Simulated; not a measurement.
These are the eigenvalues of the occupied orbitals of an atom or ion with whole-number occupations (eV). Calculated with a radial shooting solver on a logarithmic mesh with Libxc functionals: Dirac Kohn-Sham, PBEsol, spin-unpolarised, spherical densities, finite nucleus; Fermi nuclear charge, rms radius of each element as measured or else 0.836 A^(1/3) + 0.57 fm.

1s1/2: -98365.82
2s1/2: -17931.78
2p1/2: -17265.70
2p3/2: -14516.69
3s1/2: -4429.231
3p1/2: -4124.535
3p3/2: -3502.853
3d3/2: -3003.992
3d5/2: -2873.773
4s1/2: -1087.822
4p1/2: -953.1207
4p3/2: -796.7441
4d3/2: -577.6973
4d5/2: -548.5533
4f5/2: -262.5181
4f7/2: -255.4726
5s1/2: -243.1006
5p1/2: -194.1434
5p3/2: -161.2909
5d3/2: -90.8053
5d5/2: -86.3121
6s1/2: -61.1045
6p1/2: -48.0117

Which element is it, and in what charge state? The configuration may be excited. Open shells, if any, fill j = l - 1/2 first.

Answer. Z = 86, radon, charge +4: Rn4+ in [Hg] 6p2. The list shows which subshells hold electrons but not how many an open one holds; the 1s level, -3614.9 hartree, gives Z - s = 85.0 by -(Z - s)^2/2, which with screening and relativity narrows Z to a few neighbours, and the depths of the outer levels then fix element, charge and occupations together.

Run time: the run behind this took 0.21 s (wall time) on one thread (processor not recorded).
